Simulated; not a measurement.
Molecule: CH$_{3}$BI$_{2}$O (charge 0, singlet). SMILES: B(OC)(I)I

Atoms: C1, O2, B3, I4, I5, H6, H7, H8. Bonds: C1-O2, C1-H6, C1-H7, C1-H8, O2-B3, B3-I4, B3-I5.

Optimised bond lengths (Å) and angles (degrees) at several levels: HF/def2-TZVP with the program; SVWN5/def2-TZVP with the program; PBE/def2-TZVP with the program; r2SCAN/def2-TZVP with the program; B3LYP-D3(BJ)/def2-TZVP with the program; PBE0/def2-TZVP with the program; wB97X-V/def2-TZVP with the program.

```json
[
 {"coordinate": "C1-O2", "HF/def2-TZVP": "1.415", "SVWN5/def2-TZVP": "1.412", "PBE/def2-TZVP": "1.439", "r2SCAN/def2-TZVP": "1.434", "B3LYP-D3(BJ)/def2-TZVP": "1.433", "PBE0/def2-TZVP": "1.422", "wB97X-V/def2-TZVP": "1.431"},
 {"coordinate": "C1-H6", "HF/def2-TZVP": "1.078", "SVWN5/def2-TZVP": "1.099", "PBE/def2-TZVP": "1.096", "r2SCAN/def2-TZVP": "1.088", "B3LYP-D3(BJ)/def2-TZVP": "1.087", "PBE0/def2-TZVP": "1.088", "wB97X-V/def2-TZVP": "1.089"},
 {"coordinate": "C1-H7", "HF/def2-TZVP": "1.080", "SVWN5/def2-TZVP": "1.103", "PBE/def2-TZVP": "1.098", "r2SCAN/def2-TZVP": "1.091", "B3LYP-D3(BJ)/def2-TZVP": "1.089", "PBE0/def2-TZVP": "1.091", "wB97X-V/def2-TZVP": "1.092"},
 {"coordinate": "O2-B3", "HF/def2-TZVP": "1.308", "SVWN5/def2-TZVP": "1.326", "PBE/def2-TZVP": "1.339", "r2SCAN/def2-TZVP": "1.330", "B3LYP-D3(BJ)/def2-TZVP": "1.325", "PBE0/def2-TZVP": "1.325", "wB97X-V/def2-TZVP": "1.330"},
 {"coordinate": "B3-I4", "HF/def2-TZVP": "2.159", "SVWN5/def2-TZVP": "2.115", "PBE/def2-TZVP": "2.147", "r2SCAN/def2-TZVP": "2.140", "B3LYP-D3(BJ)/def2-TZVP": "2.148", "PBE0/def2-TZVP": "2.134", "wB97X-V/def2-TZVP": "2.132"},
 {"coordinate": "B3-I5", "HF/def2-TZVP": "2.172", "SVWN5/def2-TZVP": "2.131", "PBE/def2-TZVP": "2.161", "r2SCAN/def2-TZVP": "2.154", "B3LYP-D3(BJ)/def2-TZVP": "2.164", "PBE0/def2-TZVP": "2.147", "wB97X-V/def2-TZVP": "2.145"},
 {"coordinate": "O2-C1-H6", "HF/def2-TZVP": "106.7", "SVWN5/def2-TZVP": "107.4", "PBE/def2-TZVP": "106.6", "r2SCAN/def2-TZVP": "106.5", "B3LYP-D3(BJ)/def2-TZVP": "106.6", "PBE0/def2-TZVP": "106.9", "wB97X-V/def2-TZVP": "106.7"},
 {"coordinate": "O2-C1-H7", "HF/def2-TZVP": "110.3", "SVWN5/def2-TZVP": "110.5", "PBE/def2-TZVP": "110.3", "r2SCAN/def2-TZVP": "110.1", "B3LYP-D3(BJ)/def2-TZVP": "110.1", "PBE0/def2-TZVP": "110.4", "wB97X-V/def2-TZVP": "110.2"}
]
```
